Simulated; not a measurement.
Series: H-ended zinc-blende AlAs [110] rods of face-fused cages. Isolated molecules, 0 K electronic values unless said otherwise. Each species was relaxed from one start; no search for lower structures was made at this level.

These are PBE-D3(BJ)/def2-SVP values and carry that method's errors.

```tsv
species	vertical ionisation energy (Delta-SCF) (eV)	LUMO (eV)
Al7As7H20 rod of 2 cages	7.77	-2.42
Al11As11H28 rod of 4 cages	7.06	___
Al15As15H36 rod of 6 cages	6.58	___
Al19As19H44 rod of 8 cages	6.24	-3.55
```

**Question.** Fill in the missing entries.

**Answer.** 
- Al11As11H28 rod of 4 cages, LUMO (eV): -2.97
- Al15As15H36 rod of 6 cages, LUMO (eV): -3.30
